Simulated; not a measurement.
Bk10+, configuration [Hg] 5f5 6p2.

Method: scalar-relativistic Kohn-Sham, BLYP, spin-unpolarised, spherical densities, finite nucleus; Fermi nuclear charge, rms radius 5.82 fm (estimated from 0.836 A^(1/3) + 0.57 fm); computed with a radial shooting solver on a logarithmic mesh with Libxc functionals.

Energy parts (eV):
| part | energy |
|---|---|
| total | -871401.57 |
| kinetic | 1048131.76 |
| electron-nucleus | -2213449.28 |
| Hartree | 307932.92 |
| exchange-correlation | -14016.96 |

Orbitals (lengths in bohr, moments of r in powers of bohr):
| orbital | occ. | eigenvalue (eV) | <1/r> |
|---|---|---|---|
| 1s | 2 | -132229.0 | 135.3 |
| 2s | 2 | -25369.44 | 31.93 |
| 2p | 6 | -20703.22 | 25.86 |
| 3s | 2 | -6632.160 | 11.71 |
| 3p | 6 | -5352.500 | 10.02 |
| 3d | 10 | -4328.769 | 9.237 |
| 4s | 2 | -1857.517 | 5.130 |
| 4p | 6 | -1440.115 | 4.450 |
| 4d | 10 | -1050.528 | 4.018 |
| 4f | 14 | -649.2516 | 3.681 |
| 5s | 2 | -541.6649 | 2.364 |
| 5p | 6 | -408.1811 | 2.030 |
| 5d | 10 | -275.2443 | 1.719 |
| 6s | 2 | -194.5121 | 1.104 |
| 6p | 2 | -155.0907 | 0.9369 |
| 5f | 5 | -149.6964 | 1.305 |
| 6d | 0 | -114.4611 | 0.7668 |
| 7s | 0 | -99.9059 | 0.6028 |

The highest occupied level is 5f at -149.70 eV. For comparison, the ionisation energy in NIST's Atomic Spectra Database is 171 eV (theoretical). In exact Kohn-Sham theory the highest level is minus the ionisation energy, but local and semilocal functionals leave it too shallow, through self-interaction and a potential that decays too fast; potentials with the right tail come closer.

Beside tabulated values, note that spin-unpolarised runs miss the spin-polarisation part of the exchange energy of open shells, and scalar-relativistic runs lack spin-orbit coupling.

Cost: the run behind this took 2.5 s of wall time on one thread (processor not recorded).
